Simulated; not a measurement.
**Match the barriers**

Saddle point of C5H12Ga, doublet (C₃H₉Ga ([CH3][Ga]([CH3])[CH3]) + C₂H₃ ([CH][CH2]) → C₃H₈Ga ([CH2][Ga]([CH3])[CH3]) + C₂H₄ (C=C); bonds formed: H1–C6; bonds broken: H1–C2), PBE0-D4/def2-TZVP structure:

```xyz
18
angstrom
H 1.4461 -0.7362 -0.4856
C 1.6383 0.1912 0.3293
Ga -0.1502 0.9581 0.5746
C -1.3560 0.1775 1.9312
C -0.7717 2.4219 -0.5935
C 1.1922 -1.8486 -1.3816
C 0.0327 -2.4325 -1.1964
H 2.0795 -0.3231 1.1838
H 2.3812 0.8122 -0.1734
H -1.0640 -0.8377 2.2075
H -2.3948 0.1687 1.5931
H -1.3206 0.7865 2.8408
H -1.3904 2.0021 -1.3938
H 0.0536 2.9614 -1.0609
H -1.3953 3.1337 -0.0475
H 1.9721 -2.0540 -2.1057
H -0.3024 -3.2671 -1.8113
H -0.6504 -2.1140 -0.4107
```

Program: an electronic-structure code. Basis: def2-TZVPP, with def2-QZVPP for the basis limit. Cores are frozen in the correlated methods; orbitals are unrestricted. Filled d shells of the heavier atoms are correlated. The def2 sets are not built for correlating such inner shells, so the correlated values are less sure here. Extrapolation: Hartree–Fock as exp(−7.88 √X), correlation as X^−2.97. Four methods, as single points on the PBE0-D4 structures, gave these electronic barriers from the start structure: 8.24, 12.11, 15.18, 21.27 kcal/mol.

Problem. The methods were, in alphabetical order, CCSD(T), HF, PBE-D4, r2SCAN-D4. Which gave which? (A judgement: the text doesn't fix the answer.)

Solution. The calculation gives: PBE-D4 8.24; r2SCAN-D4 12.11; CCSD(T) 15.18; HF 21.27 kcal/mol. For comparison, CCSD(T) at an estimated basis limit (MP2 extrapolated from triple and quadruple zeta, plus CCSD(T) − MP2 in triple zeta) gives 14.39 kcal/mol.

No T1 diagnostic of these runs exceeds 0.024. ⟨S²⟩ of the unrestricted Hartree–Fock references: 0.78 to 0.96 (a pure state has 0.75). The unrestricted reference is spin-contaminated, which hurts MP2 most.

Labels in which every atom is bracketed show which atoms are joined, not bond orders.

For scale, one of the runs: CCSD(T)/def2-TZVPP, 371 basis functions, launched by `dft run in.yaml --threads 4 --pin off --events-out ev --progress --plain --max-ram 63488MiB --backend cuda --devices 0, --max-vram 37GiB`. Hardware: 4 CPU threads of an AMD EPYC 7R13 and a share of one NVIDIA H100, shared host. Wall time 49 s; peak host memory 2.6 GiB.
